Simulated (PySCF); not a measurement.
Isomers of C7H10SSi, from PySCF 2.14.0, PBE0-D3(BJ)/def2-SVP geometry optimisation, gas phase. One conformer each, no zero-point energy, no frequencies.

Question: Which is lower in electronic energy at this level?
A. `[SiH3:1][CH2:2][c:3]1[cH:4][cH:5][cH:6][c:7]([SH:8])[cH:9]1` with Si1–C2–C3–C4 -90°, C6–C7–S8–H 0°: A = 2047, B = 643.0, C = 527.5 MHz, dipole 1.14 D
B. `[SiH3:1][S:2][C@H:3]1[C@H:4]2[CH:5]=[CH:6][C@@H:7]1[CH:8]=[CH:9]2` with Si1–S2–C3–C4 156°: A = 2539, B = 815.0, C = 752.2 MHz, dipole 1.57 D

Answer: A. That is `[SiH3]Cc1cccc(S)c1`, 35.3 kcal/mol below the other.

```tsv
SMILES	mapped SMILES	E (Eh)	relative (kcal/mol)	relative (kJ/mol)	dipole (D)
[SiH3]Cc1cccc(S)c1	[SiH3:1][CH2:2][c:3]1[cH:4][cH:5][cH:6][c:7]([SH:8])[cH:9]1	-959.46868	0.0	0.0	1.14
[SiH3]S[C@H]1[C@H]2C=C[C@@H]1C=C2	[SiH3:1][S:2][C@H:3]1[C@H:4]2[CH:5]=[CH:6][C@@H:7]1[CH:8]=[CH:9]2	-959.41240	35.3	147.8	1.57
```

As drawn, the lower has an aromatic ring, an S–H bond and an Si–C bond, which the higher lacks; the higher has a C=C bond outside aromatic rings, which the lower lacks.

Of two timed runs behind this (PBE0-D3(BJ)/def2-SVP geometry optimisation; inputs of 19 atoms), the shorter needed 2.5 min of wall time and the longer 6.5 min, on one thread of Intel Xeon Platinum 8175M (where recorded). Some hosts were shared with other jobs, which can slow a run.
